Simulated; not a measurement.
Molecular dynamics of Cl3H4NSi

Input:

```yaml
crystal:
  periodic: [false, false, false]
  atoms:
    - { symbol: Si, position_ang: [-0.5685, 0.6581, -0.1608] }
    - { symbol: H, position_ang: [-1.0708, -1.1466, -0.0479] }
    - { symbol: Cl, position_ang: [-1.1975, 0.7385, -2.0804] }
    - { symbol: Cl, position_ang: [-1.855, 1.1153, 1.3325] }
    - { symbol: Cl, position_ang: [0.7257, 2.2604, -0.0812] }
    - { symbol: H, position_ang: [-0.1594, -1.4624, 0.1477] }
    - { symbol: "N", position_ang: [0.9744, -0.7418, 0.2426] }
    - { symbol: H, position_ang: [1.4621, -0.6147, 1.1222] }
    - { symbol: H, position_ang: [1.689, -0.8068, -0.4746] }
magnetization:
  spin_polarized: true
basis:
  gaussian: { orbitals: def2-SVP }
hamiltonian:
  xc: hf
md:
  timestep: 0.5
  n_steps: 150
  ensemble: nve
  temperature: 1000.0
  initial_velocities: maxwell_boltzmann
  seed: 672187
```

Launched with:

```bash
$ dft run input.yaml --threads 2 --pin off --max-ram 3072MiB --backend cpu --events-out ev --progress --plain --runs-dir out
```

It starts from a rough guess of a transition structure, not a stationary point.

Output, in part (one step line in 3, the closing report, with atoms numbered from 0):

```
md step     0: t =     0.00 fs  T =  1000.0 K  F+E_penalty+E_count = -46903.44986989 eV  E_kin = 0.904820 eV  conserved = -46902.54504989 eV  (33 SCF iters)
md step     3: t =     1.50 fs  T =  1009.8 K  F+E_penalty+E_count = -46903.45787887 eV  E_kin = 0.913651 eV  conserved = -46902.54422746 eV  (28 SCF iters)
md step     6: t =     3.00 fs  T =  1062.3 K  F+E_penalty+E_count = -46903.50576434 eV  E_kin = 0.961154 eV  conserved = -46902.54461064 eV  (28 SCF iters)
md step     9: t =     4.50 fs  T =  1153.0 K  F+E_penalty+E_count = -46903.58751201 eV  E_kin = 1.043250 eV  conserved = -46902.54426196 eV  (28 SCF iters)
md step    12: t =     6.00 fs  T =  1344.3 K  F+E_penalty+E_count = -46903.75988502 eV  E_kin = 1.216368 eV  conserved = -46902.54351726 eV  (27 SCF iters)
md step    15: t =     7.50 fs  T =  1726.8 K  F+E_penalty+E_count = -46904.10744233 eV  E_kin = 1.562479 eV  conserved = -46902.54496333 eV  (27 SCF iters)
md step    18: t =     9.00 fs  T =  2122.6 K  F+E_penalty+E_count = -46904.46670292 eV  E_kin = 1.920532 eV  conserved = -46902.54617090 eV  (26 SCF iters)
md step    21: t =    10.50 fs  T =  2417.9 K  F+E_penalty+E_count = -46904.73275515 eV  E_kin = 2.187726 eV  conserved = -46902.54502940 eV  (26 SCF iters)
md step    24: t =    12.00 fs  T =  2682.1 K  F+E_penalty+E_count = -46904.97389926 eV  E_kin = 2.426784 eV  conserved = -46902.54711522 eV  (31 SCF iters)
md step    27: t =    13.50 fs  T =  2731.3 K  F+E_penalty+E_count = -46905.01656150 eV  E_kin = 2.471295 eV  conserved = -46902.54526608 eV  (26 SCF iters)
md step    30: t =    15.00 fs  T =  2756.4 K  F+E_penalty+E_count = -46905.03877340 eV  E_kin = 2.494064 eV  conserved = -46902.54470911 eV  (26 SCF iters)
md step    33: t =    16.50 fs  T =  2840.8 K  F+E_penalty+E_count = -46905.11655259 eV  E_kin = 2.570393 eV  conserved = -46902.54615928 eV  (26 SCF iters)
md step    36: t =    18.00 fs  T =  2812.2 K  F+E_penalty+E_count = -46905.09060732 eV  E_kin = 2.544506 eV  conserved = -46902.54610131 eV  (25 SCF iters)
md step    39: t =    19.50 fs  T =  2675.0 K  F+E_penalty+E_count = -46904.96535461 eV  E_kin = 2.420369 eV  conserved = -46902.54498603 eV  (26 SCF iters)
md step    42: t =    21.00 fs  T =  2580.4 K  F+E_penalty+E_count = -46904.87958769 eV  E_kin = 2.334756 eV  conserved = -46902.54483162 eV  (30 SCF iters)
md step    45: t =    22.50 fs  T =  2597.6 K  F+E_penalty+E_count = -46904.89451286 eV  E_kin = 2.350325 eV  conserved = -46902.54418814 eV  (30 SCF iters)
md step    48: t =    24.00 fs  T =  2803.0 K  F+E_penalty+E_count = -46905.07972305 eV  E_kin = 2.536241 eV  conserved = -46902.54348163 eV  (30 SCF iters)
md step    51: t =    25.50 fs  T =  3246.0 K  F+E_penalty+E_count = -46905.48239299 eV  E_kin = 2.937020 eV  conserved = -46902.54537265 eV  (25 SCF iters)
md step    54: t =    27.00 fs  T =  3667.8 K  F+E_penalty+E_count = -46905.86501488 eV  E_kin = 3.318710 eV  conserved = -46902.54630446 eV  (25 SCF iters)
md step    57: t =    28.50 fs  T =  3960.1 K  F+E_penalty+E_count = -46906.12889128 eV  E_kin = 3.583212 eV  conserved = -46902.54567924 eV  (26 SCF iters)
md step    60: t =    30.00 fs  T =  4151.5 K  F+E_penalty+E_count = -46906.30418255 eV  E_kin = 3.756391 eV  conserved = -46902.54779200 eV  (29 SCF iters)
md step    63: t =    31.50 fs  T =  4022.6 K  F+E_penalty+E_count = -46906.18521414 eV  E_kin = 3.639746 eV  conserved = -46902.54546768 eV  (29 SCF iters)
md step    66: t =    33.00 fs  T =  3813.7 K  F+E_penalty+E_count = -46905.99535534 eV  E_kin = 3.450718 eV  conserved = -46902.54463704 eV  (30 SCF iters)
md step    69: t =    34.50 fs  T =  3655.2 K  F+E_penalty+E_count = -46905.85259979 eV  E_kin = 3.307291 eV  conserved = -46902.54530835 eV  (31 SCF iters)
md step    72: t =    36.00 fs  T =  3521.9 K  F+E_penalty+E_count = -46905.73033738 eV  E_kin = 3.186722 eV  conserved = -46902.54361505 eV  (29 SCF iters)
md step    75: t =    37.50 fs  T =  3585.1 K  F+E_penalty+E_count = -46905.78955713 eV  E_kin = 3.243876 eV  conserved = -46902.54568095 eV  (29 SCF iters)
md step    78: t =    39.00 fs  T =  3606.8 K  F+E_penalty+E_count = -46905.80961398 eV  E_kin = 3.263548 eV  conserved = -46902.54606549 eV  (30 SCF iters)
md step    81: t =    40.50 fs  T =  3505.3 K  F+E_penalty+E_count = -46905.71617938 eV  E_kin = 3.171652 eV  conserved = -46902.54452699 eV  (30 SCF iters)
md step    84: t =    42.00 fs  T =  3486.6 K  F+E_penalty+E_count = -46905.69908870 eV  E_kin = 3.154758 eV  conserved = -46902.54433031 eV  (26 SCF iters)
md step    87: t =    43.50 fs  T =  3583.9 K  F+E_penalty+E_count = -46905.78810948 eV  E_kin = 3.242791 eV  conserved = -46902.54531868 eV  (26 SCF iters)
md step    90: t =    45.00 fs  T =  3721.4 K  F+E_penalty+E_count = -46905.91074579 eV  E_kin = 3.367171 eV  conserved = -46902.54357483 eV  (26 SCF iters)
md step    93: t =    46.50 fs  T =  4050.7 K  F+E_penalty+E_count = -46906.21047892 eV  E_kin = 3.665142 eV  conserved = -46902.54533696 eV  (25 SCF iters)
md step    96: t =    48.00 fs  T =  4359.2 K  F+E_penalty+E_count = -46906.49156267 eV  E_kin = 3.944285 eV  conserved = -46902.54727724 eV  (25 SCF iters)
md step    99: t =    49.50 fs  T =  4412.3 K  F+E_penalty+E_count = -46906.53766693 eV  E_kin = 3.992319 eV  conserved = -46902.54534769 eV  (25 SCF iters)
md step   102: t =    51.00 fs  T =  4443.7 K  F+E_penalty+E_count = -46906.56642673 eV  E_kin = 4.020777 eV  conserved = -46902.54564938 eV  (26 SCF iters)
md step   105: t =    52.50 fs  T =  4412.9 K  F+E_penalty+E_count = -46906.54096623 eV  E_kin = 3.992846 eV  conserved = -46902.54812001 eV  (25 SCF iters)
md step   108: t =    54.00 fs  T =  4087.8 K  F+E_penalty+E_count = -46906.24285964 eV  E_kin = 3.698763 eV  conserved = -46902.54409643 eV  (25 SCF iters)
md step   111: t =    55.50 fs  T =  3891.1 K  F+E_penalty+E_count = -46906.06662773 eV  E_kin = 3.520750 eV  conserved = -46902.54587807 eV  (25 SCF iters)
md step   114: t =    57.00 fs  T =  3698.5 K  F+E_penalty+E_count = -46905.89318898 eV  E_kin = 3.346447 eV  conserved = -46902.54674181 eV  (26 SCF iters)
md step   117: t =    58.50 fs  T =  3385.2 K  F+E_penalty+E_count = -46905.60711617 eV  E_kin = 3.062986 eV  conserved = -46902.54413043 eV  (26 SCF iters)
md step   120: t =    60.00 fs  T =  3248.9 K  F+E_penalty+E_count = -46905.48477470 eV  E_kin = 2.939707 eV  conserved = -46902.54506772 eV  (30 SCF iters)
md step   123: t =    61.50 fs  T =  3187.8 K  F+E_penalty+E_count = -46905.43039154 eV  E_kin = 2.884408 eV  conserved = -46902.54598358 eV  (30 SCF iters)
md step   126: t =    63.00 fs  T =  3089.7 K  F+E_penalty+E_count = -46905.33966693 eV  E_kin = 2.795648 eV  conserved = -46902.54401882 eV  (30 SCF iters)
md step   129: t =    64.50 fs  T =  3163.8 K  F+E_penalty+E_count = -46905.40794345 eV  E_kin = 2.862690 eV  conserved = -46902.54525327 eV  (31 SCF iters)
md step   132: t =    66.00 fs  T =  3308.6 K  F+E_penalty+E_count = -46905.53980855 eV  E_kin = 2.993691 eV  conserved = -46902.54611786 eV  (30 SCF iters)
md step   135: t =    67.50 fs  T =  3351.8 K  F+E_penalty+E_count = -46905.57872572 eV  E_kin = 3.032811 eV  conserved = -46902.54591469 eV  (30 SCF iters)
md step   138: t =    69.00 fs  T =  3305.2 K  F+E_penalty+E_count = -46905.53664520 eV  E_kin = 2.990616 eV  conserved = -46902.54602921 eV  (30 SCF iters)
md step   141: t =    70.50 fs  T =  3115.3 K  F+E_penalty+E_count = -46905.36596852 eV  E_kin = 2.818795 eV  conserved = -46902.54717377 eV  (30 SCF iters)
md step   144: t =    72.00 fs  T =  2740.3 K  F+E_penalty+E_count = -46905.02361025 eV  E_kin = 2.479464 eV  conserved = -46902.54414610 eV  (26 SCF iters)
md step   147: t =    73.50 fs  T =  2504.2 K  F+E_penalty+E_count = -46904.81107476 eV  E_kin = 2.265878 eV  conserved = -46902.54519639 eV  (26 SCF iters)
md step   150: t =    75.00 fs  T =  2355.8 K  F+E_penalty+E_count = -46904.67576515 eV  E_kin = 2.131599 eV  conserved = -46902.54416654 eV  (32 SCF iters)
Total energy: -46904.67576515 eV, -1723.7150412381 hartree
Atom 0 at    -0.126728     1.021387    -0.126635 Å, force    -1.470309    -5.322613     0.712720 eV/Å
Atom 1 at    -8.435664    -5.333955    -0.316224 Å, force    -0.325514    -0.201043    -0.008303 eV/Å
Atom 2 at    -1.189546     0.470139    -1.889899 Å, force     1.089232     1.395146     0.065924 eV/Å
Atom 3 at    -1.723577     0.769683     1.194892 Å, force     0.131944     1.740829     0.515064 eV/Å
Atom 4 at     0.943473     2.844864    -0.123966 Å, force    -0.907677    -2.041248     0.006583 eV/Å
Atom 5 at    -7.808012    -4.947198    -0.300162 Å, force     0.325514     0.201130     0.008298 eV/Å
Atom 6 at     0.445077    -0.741378     0.228553 Å, force     1.219609     1.580025    -3.972374 eV/Å
Atom 7 at     0.223330    -1.469014     0.852833 Å, force    -0.602992     0.745415     2.384598 eV/Å
Atom 8 at     0.427450    -1.370191    -0.601922 Å, force     0.540193     1.902359     0.287492 eV/Å
Dipole moment:     0.281758    -0.037267     0.000023 e Å
```

The run went to its last step. The conserved energy stayed within 0.35 meV per atom of its start (net change 0.098 meV per atom), so the integration is sound. The kinetic energy rose, since the run started high on the potential surface and went downhill. It ends in pieces (Cl3H2NSi + H2), so much of that is their flight and rotation, not heat. A run of 0.075 ps of so small a system gives no equilibrium averages. The orbitals were unrestricted but ended closed-shell.

The planned step would form Si1–N7, H2–H6 and break Si1–H2, H6–N7. These pairs go: Si1–N7 2.12 → 1.89 Å, H2–H6 0.98 → 0.74 Å, Si1–H2 1.88 → 10.46 Å, H6–N7 1.35 → 9.28 Å. In the last frame they stand as after the step (other bonds may differ from the relaxed reactants and products). It ends as Cl3H2NSi + H2. Pairs count as bonded within 1.25 times the sum of covalent radii (0.12 Å more for H–H).

Last frame:

```xyz
9
Properties=species:S:1:pos:R:3
Si -0.127 1.021 -0.127
H -8.436 -5.334 -0.316
Cl -1.190 0.470 -1.890
Cl -1.724 0.770 1.195
Cl 0.944 2.845 -0.124
H -7.808 -4.947 -0.300
N 0.445 -0.741 0.229
H 0.223 -1.469 0.853
H 0.427 -1.370 -0.602
```

Run time: 9.4 min on 2 threads of Arm Neoverse N1, with other jobs on the host, peak memory 0.33 GiB.
